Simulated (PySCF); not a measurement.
A GIAO shielding run with PySCF 2.14 (density fitting, scalar relativity only through the core potential, gas phase) on [WO3S]2- ([O]=[W-2](=[O])(=[O])=[S], [O3SW]2-):

```
{"job": {"kind": "nmr", "xc": "KT2", "basis": {"default": "pcSseg-1", "W": "def2-TZVP"}, "pop": false}, "charge": -2, "multiplicity": 1}
W      0.035829     0.068755     0.040490
O     -0.060762    -0.133184     1.796432
O      1.737855     0.259905    -0.408181
O     -0.827767     1.548968    -0.402261
S     -0.885144    -1.744443    -1.026490
```

Hardware: 1 thread of an Arm Neoverse V1, shared host.

Question: How large is the calculation?

Answer: 56 electrons, 115 basis functions and 643 auxiliary functions.

Question: How long does it take?

Answer: 12 s of wall time, with 17 SCF cycles. Times on a shared host scatter by some tens of per cent.

Question: And these other runs on the same molecule and hardware: GIAO shielding at PBE0/pcSseg-1 (def2-TZVP on W)?

Answer: PBE0/pcSseg-1 (def2-TZVP on W): 115 functions, 8.1 s.
